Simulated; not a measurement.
A set of 12 reactions (isomerisation), with CCSD(T)/CBS values in kJ/mol:

```json
{"reaction": "`B[Si](O)(F)OC` → `COB(F)O[SiH3]`", "ΔE": "-173.3"}
{"reaction": "`FC1(F)O[CH]1[AlH2]` → `C=[C](O)[Al]([F])[F]`", "ΔE": "-557.4"}
{"reaction": "`N/C=N/[SiH3]` → `C=N[SiH2]N`", "ΔE": "-43.0"}
{"reaction": "`CB(C)CO` → `CBOCC`", "ΔE": "-112.5"}
{"reaction": "`CC(F)(F)F` → `FCC(F)F`", "ΔE": "80.1"}
{"reaction": "`BC([SiH3])C#C` → `B[SiH](C)C#C`", "ΔE": "-18.3"}
{"reaction": "`COCSC` → `CCC(O)S`", "ΔE": "-54.9"}
{"reaction": "`C=CC(C)(C)C` → `C/C=C(/C)CC`", "ΔE": "-1.6"}
{"reaction": "`CB(S)O[SiH3]` → `O[SiH2]CBS`", "ΔE": "102.5"}
{"reaction": "`CO[SiH2][SiH2]N` → `C[SiH2][SiH](N)O`", "ΔE": "-123.7"}
{"reaction": "`CB[SiH2][SiH2][AlH2]` → `C[SiH2][B]([AlH2])[SiH3]`", "ΔE": "46.6"}
{"reaction": "`C1CO[SiH2]N1` → `CN(C)[Si]O`", "ΔE": "30.9"}
```

Computed with an electronic-structure code on PBE0-D4/def2-TZVP structures; ΔE is electronic, products minus reactants. CBS: MP2 limit from def2 TZ/QZ plus the TZ coupled-cluster correction, frozen cores. Double bonds are as drawn, so ΔE can hold a change between cis and trans. Functionals use def2-TZVPP. B3LYP here is the variant with VWN-RPA as its local correlation; programs differ in this. One conformer a species, not always the lowest.

Give the mean, mean absolute and largest difference (level minus CCSD(T)/CBS, kJ/mol) for: r2SCAN-D4, B3LYP-D4, ωB97M-V, B2PLYP, PBE, PBE0, B3LYP, HF/def2-TZVPP, MP2/def2-TZVPP, SCS-MP2/def2-TZVPP, CCSD/def2-TZVPP, MP2/def2-QZVPP, SCS-MP2/def2-QZVPP, HF/CBS(def2). (Best estimate.)

Computed: 
```json
{"level": "r2SCAN-D4", "mean": "5.5", "mean absolute": "8.4", "largest": "27.8"}
{"level": "B3LYP-D4", "mean": "1.8", "mean absolute": "8.2", "largest": "14.0"}
{"level": "ωB97M-V", "mean": "3.2", "mean absolute": "6.2", "largest": "30.0"}
{"level": "B2PLYP", "mean": "0.1", "mean absolute": "6.0", "largest": "-10.6"}
{"level": "PBE", "mean": "5.0", "mean absolute": "12.8", "largest": "46.7"}
{"level": "PBE0", "mean": "5.9", "mean absolute": "10.1", "largest": "43.6"}
{"level": "B3LYP", "mean": "0.2", "mean absolute": "9.4", "largest": "15.0"}
{"level": "HF/def2-TZVPP", "mean": "2.3", "mean absolute": "13.3", "largest": "25.7"}
{"level": "MP2/def2-TZVPP", "mean": "0.3", "mean absolute": "3.2", "largest": "8.1"}
{"level": "SCS-MP2/def2-TZVPP", "mean": "0.6", "mean absolute": "4.3", "largest": "-7.8"}
{"level": "CCSD/def2-TZVPP", "mean": "0.7", "mean absolute": "3.4", "largest": "13.7"}
{"level": "MP2/def2-QZVPP", "mean": "-0.4", "mean absolute": "3.7", "largest": "-11.9"}
{"level": "SCS-MP2/def2-QZVPP", "mean": "-0.2", "mean absolute": "3.3", "largest": "7.1"}
{"level": "HF/CBS(def2)", "mean": "1.9", "mean absolute": "12.8", "largest": "26.5"}
```

The largest T1 diagnostic in the set is 0.014, for `CB[SiH2][SiH2][AlH2]` (customary mark 0.02).

CCSD(T)/CBS is a level of theory with its own doubt, and the functionals carry their triple-zeta basis error, so these figures describe this set and don't rank the functionals.

Wall-clock times of runs on species here (8 to 18 atoms): PBE0-D4/def2-TZVPP single point (24 runs), 1.1 to 6 s each on 2 to 4 threads, plus one NVIDIA H100 GPU for 2 of the runs; B3LYP-D4/def2-TZVPP single point (24 runs), 1.8 to 9.5 s each on 2 to 4 threads, plus one NVIDIA H100 GPU for 2 of the runs; B97M-V/def2-TZVPP single point (14 runs), 3.2 to 16 s each on 2 to 4 threads, plus one NVIDIA H100 GPU for 2 of the runs; MP2/def2-QZVPP single point (24 runs), 4.9 to 49 s each on 2 to 4 threads, plus one NVIDIA H100 GPU for 2 of the runs; PBE0-D4/def2-TZVP relaxation (24 runs), 11 s to 1.9 min each on 2 to 4 threads, plus one NVIDIA H100 GPU for 2 of the runs; PBE0-D4/def2-TZVP vibrational analysis (12 runs), 59 s to 5.3 min each on 2 to 4 threads. They ran on various AMD EPYC, Arm Neoverse and Intel Xeon processors (where recorded). Some hosts and some GPUs were shared with other jobs. The program was a development build.
